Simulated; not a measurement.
Calculated with an electronic-structure code (gas phase, PBE0-D4/def2-TZVP geometries, no zero-point term in ΔE). CCSD(T)/CBS adds triple-zeta CCSD(T) − MP2 to the extrapolated MP2 energy (def2 sets, frozen cores). DFT in def2-TZVPP. B3LYP here is the variant with VWN-RPA as its local correlation; programs differ in this. For Ga outer-core shells are correlated without core-valence functions, which leaves a few kJ/mol of doubt a bond. Scalar relativity is left out up to krypton. One conformer a species, not always the lowest.

`[CH3][Ga]([SH])[CH2]F` + `COBF` → `CCOBF` + `F[CH2][GaH][SH]`  (formal exchange of groups at a C–Ga bond)

`[CH3][Ga]([SH])[CH2]F`:

```xyz
11

C     0.176   -1.686   -0.407
Ga   -0.263    0.107    0.243
S    -1.891    0.433    1.708
C     0.652    1.789   -0.299
F     1.660    1.523   -1.225
H     1.197   -1.943   -0.115
H     0.135   -1.705   -1.498
H    -0.504   -2.441   -0.011
H    -2.217   -0.866    1.799
H    -0.049    2.496   -0.755
H     1.106    2.291    0.561
```

`COBF`:

Z-matrix (Å, degrees):
```
C
O 1 1.413
H 1 1.093 2 111.6
H 1 1.091 2 108.9 3 -120.7
H 1 1.091 2 108.9 3 120.7
B 2 1.339 1 121.8 3 -0.2
F 6 1.325 2 117.6 1 180.0
H 6 1.199 2 123.0 1 -0.0
```

`CCOBF`:

```xyz
11

C     0.003   -1.469   -0.355
C    -0.661   -0.120   -0.231
O    -0.117    0.599    0.867
B     0.609    1.710    0.692
F     1.097    2.304    1.772
H    -0.458   -2.041   -1.164
H    -0.101   -2.035    0.572
H     1.067   -1.360   -0.574
H    -1.731   -0.232   -0.040
H    -0.542    0.461   -1.153
H     0.833    2.183   -0.386
```

`F[CH2][GaH][SH]`:

```xyz
8

F     0.201   -0.508    1.662
C    -0.139   -1.038    0.422
Ga   -0.104    0.373   -0.982
S     0.445    2.377   -0.288
H    -1.134   -1.488    0.506
H     0.566   -1.843    0.192
H    -0.428    0.165   -2.495
H     0.594    1.962    0.983
```

| level | ΔE (eV) |
| --- | --- |
| PBE-D4 | 0.21 |
| B3LYP-D4 | 0.22 |
| ωB97X-V | 0.19 |
| PBE | 0.21 |
| PBE0 | 0.21 |
| MP2/def2-TZVPP | 0.28 |
| CCSD(T)/def2-TZVPP | 0.24 |
| MP2/CBS(def2) | 0.29 |

(1) What does CCSD(T)/CBS give? (Best estimate.)

Largest T1 diagnostic among the species: 0.013.

## Answers

(1) The program gave: +0.25 eV. The listed levels differ from it by -0.04, -0.03, -0.06, -0.04, -0.04, 0.03, -0.01, 0.04 eV.

In def2-TZVPP, CCSD(T) changes the Hartree–Fock value by +0.07 eV (the triples alone add +0.01 eV) and MP2 changes it by +0.11 eV.

CCSD(T)/CBS has its own doubt, a few kJ/mol and more with outer-core shells, so smaller differences from it don't rank the levels.

Wall times of runs on species here (8 to 11 atoms): PBE0-D4/def2-TZVPP single point (4 runs), 0.95 to 3.7 s each; PBE-D4/def2-TZVPP single point (4 runs), 0.8 to 2.8 s each; B3LYP-D4/def2-TZVPP single point (4 runs), 1.4 to 6 s each; PBE0-D4/def2-TZVP relaxation (4 runs), 7.5 to 32 s each; CCSD(T)/def2-TZVPP single point (4 runs), 23 s to 4.8 min each; PBE0-D4/def2-TZVP vibrational analysis (2 runs), 1.7 to 2 min each. They ran on 2 to 4 threads of AMD EPYC 9B45 or Arm Neoverse V2 (where recorded). Some hosts were shared with other jobs. The program was a development build.
